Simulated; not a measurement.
The numbers below are computed, except where a source is named.
Question: All-electron atom: Cm83+ in [Ne] 3s2 3p1. Level of theory: Dirac Kohn-Sham, relativistic LDA (MacDonald-Vosko exchange, VWN5 correlation), spin-unpolarised, spherical densities, finite nucleus; open shells fill j = l - 1/2 first; Fermi nuclear charge, rms radius 5.8153 fm (a radial shooting solver on a logarithmic mesh with Libxc functionals). Some entries of the table are withheld. Estimate them.

orbital  occ.  eigenvalue (eV)  r(max) (bohr)
1s1/2       2        -135751.7            (1)
2s1/2       2              (2)        0.04544
2p1/2       2        -31536.87        0.03197
2p3/2       4        -26754.02        0.04122
3s1/2       2        -13094.05         0.1234
3p1/2       1              (3)         0.1131
3p3/2       0              (4)         0.1292
3d3/2       0              (5)            (6)
3d5/2       0              (7)            (8)
4s1/2       0        -6979.673         0.2456

Answer: 
(1) 1s1/2 r(max) (bohr): 0.007559
(2) 2s1/2 eigenvalue (eV): -32209.84
(3) 3p1/2 eigenvalue (eV): -12853.82
(4) 3p3/2 eigenvalue (eV): -11529.95
(5) 3d3/2 eigenvalue (eV): -11248.99
(6) 3d3/2 r(max) (bohr): 0.09706
(7) 3d5/2 eigenvalue (eV): -10962.14
(8) 3d5/2 r(max) (bohr): 0.1013

Run time: the calculation behind this took 0.06 s of wall time on one thread (processor not recorded).
